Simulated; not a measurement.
C17H28O was relaxed with PBE-D4 (def2-SVP) in these states: charge -1 doublet, neutral singlet, neutral triplet. The geometries follow in no particular order.

A:

```xyz
46

C     3.056    1.830    1.933
C     2.613    2.744   -0.361
C     1.103    3.328    1.557
O     0.784    0.948    1.976
C     0.265    1.766   -0.268
C    -2.453   -3.608   -0.452
C    -4.223   -1.903   -1.310
C     2.205    0.275    0.106
C     0.141   -0.668   -1.130
C    -0.764   -1.888   -1.383
C     2.563    3.058    1.146
C     2.140    0.642    1.605
C    -1.341   -2.584   -0.140
C     1.736    1.522   -0.683
C     0.271    2.076    1.246
C    -0.640    0.548   -0.600
C    -3.890   -3.064   -0.368
C     1.334   -0.973   -0.208
H     4.106    1.582    1.667
H     3.026    2.028    3.025
H     3.661    2.548   -0.675
H     2.262    3.623   -0.945
H     1.038    3.553    2.642
H     0.691    4.201    1.008
H    -3.618   -1.000   -1.087
H    -0.114    2.669   -0.794
H    -2.375   -4.462    0.255
H    -2.279   -4.046   -1.461
H    -5.290   -1.610   -1.222
H    -4.039   -2.174   -2.372
H     3.267    0.066   -0.145
H     0.552   -0.386   -2.125
H    -0.193   -2.643   -1.969
H    -1.593   -1.567   -2.048
H     3.196    3.941    1.374
H     2.410   -0.242    2.220
H    -1.733   -1.830    0.579
H    -0.514   -3.094    0.398
H     1.791    1.319   -1.773
H    -0.772    2.198    1.608
H    -1.187    0.248    0.319
H    -1.412    0.833   -1.346
H    -4.086   -2.746    0.680
H    -4.595   -3.902   -0.562
H     0.945   -1.381    0.749
H     1.953   -1.774   -0.663
```

B:

```xyz
46

C     2.036   -1.942   -0.034
C     1.310   -2.286   -2.417
C     2.314   -0.097   -1.709
O     0.701    0.059    0.073
C    -0.162   -0.222   -2.226
C    -0.111    2.377    3.204
C    -1.017    3.018    0.853
C    -0.432   -2.046   -0.581
C    -2.156   -0.207   -0.664
C    -1.565    0.226    2.748
C     2.367   -1.627   -1.509
C     0.647   -1.358    0.289
C    -0.328    0.838    3.331
C    -0.088   -1.756   -2.058
C     0.911    0.394   -1.300
C    -1.602    0.267   -1.967
C     0.189    2.909    1.791
C    -1.881   -1.617   -0.270
H     2.050   -3.040    0.142
H     2.792   -1.483    0.639
H     1.341   -3.393   -2.294
H     1.540   -2.070   -3.485
H     3.076    0.404   -1.073
H     2.529    0.166   -2.768
H    -1.434    2.015    0.618
H     0.126    0.041   -3.272
H     0.742    2.661    3.869
H    -1.005    2.902    3.618
H    -0.732    3.507   -0.105
H    -1.826    3.630    1.311
H    -0.335   -3.142   -0.397
H    -3.150    0.191   -0.387
H    -1.595    0.037    1.655
H    -2.524    0.584    3.180
H     3.381   -2.009   -1.763
H     0.390   -1.471    1.363
H     0.579    0.355    2.891
H    -0.275    0.622    4.430
H    -0.856   -2.231   -2.714
H     0.850    1.503   -1.336
H    -1.626    1.382   -2.039
H    -2.185   -0.082   -2.889
H     0.948    2.243    1.323
H     0.669    3.912    1.889
H    -2.068   -1.768    0.824
H    -2.535   -2.398   -0.784
```

C:

```csv
atom,x (Å),y (Å),z (Å)
C1,0.8617,-2.0685,1.6690
C2,-0.8077,-1.1237,3.2961
C3,-1.5403,-1.9195,1.0260
O4,0.1119,-0.4486,0.0177
C5,-1.5209,0.5616,1.5382
C6,0.8293,-0.4676,-3.9120
C7,-0.9425,1.1627,-2.9447
C8,0.8770,0.4113,2.1817
C9,0.0965,2.3321,0.7370
C10,2.2071,0.9146,-2.2295
C11,-0.5797,-2.1843,2.2010
C12,1.0528,-0.6606,1.0847
C13,1.8952,-0.4334,-2.7813
C14,-0.5666,0.2855,2.7248
C15,-1.2515,-0.5177,0.4682
C16,-1.3327,1.9918,0.9950
C17,-0.6207,-0.2410,-3.4621
C18,1.1531,1.8373,1.6664
H19,1.6005,-2.2453,2.4793
H20,1.0478,-2.8244,0.8777
H21,-0.1230,-1.3061,4.1526
H22,-1.8443,-1.1992,3.6904
H23,-1.3926,-2.6721,0.2235
H24,-2.5992,-1.9857,1.3547
H25,-0.3957,1.3853,-2.0074
H26,-2.5734,0.4429,1.8776
H27,0.8919,-1.4622,-4.4061
H28,1.0999,0.2784,-4.6937
H29,-2.0278,1.2735,-2.7367
H30,-0.6670,1.9400,-3.6884
H31,1.5977,0.1792,2.9963
H32,0.3432,3.1114,-0.0008
H33,1.7822,1.2507,-1.2720
H34,2.7468,1.6544,-2.8444
H35,-0.7533,-3.2001,2.6147
H36,2.0498,-0.5597,0.6062
H37,1.5498,-1.1023,-1.9652
H38,2.8252,-0.8834,-3.2029
H39,-0.7315,1.0487,3.5178
H40,-1.8603,-0.3180,-0.4381
H41,-1.9444,2.1377,0.0783
H42,-1.7692,2.6946,1.7547
H43,-0.8698,-0.9889,-2.6765
H44,-1.2871,-0.4724,-4.3227
H45,2.1562,1.8852,1.1888
H46,1.2257,2.5061,2.5660
```

Problem. Judge from the bond lengths which geometry belongs to which state (an estimate).

Solution. A is the neutral singlet (C10–C13 1.537 Å, C9–C16 1.539 Å, C9–C18 1.538 Å); B is the charge -1 doublet (C10–C13 1.498 Å, C9–C16 1.493 Å, C9–C18 1.490 Å); C is the neutral triplet (C10–C13 1.490 Å, C9–C16 1.492 Å, C9–C18 1.492 Å).

At PBE-D4/def2-SVP the highest occupied level of the relaxed charge -1 doublet lies above zero (up to 1.77 eV). Energy differences disagree on whether the electron is bound (positive means bound): -0.17 eV (each at its own geometry, to the charge 0 triplet, at PBE0-D4/def2-TZVP), but 0.33 eV at PBE-D4/def2-TZVP.

Time and hardware: 3 timed runs behind this (PBE-D4/def2-SVP relaxation; inputs of 46 atoms) needed 80 s to 3.1 min of wall time each, on one NVIDIA H100 GPU, with 2 threads of AMD EPYC 7R13. Launch command: `dft run in.yaml --threads 2 --pin off --events-out ev --progress --plain --max-ram 22528MiB --backend cuda --devices 0, --max-vram 18GiB`. The hosts and some GPUs were shared, and the program was a development build.
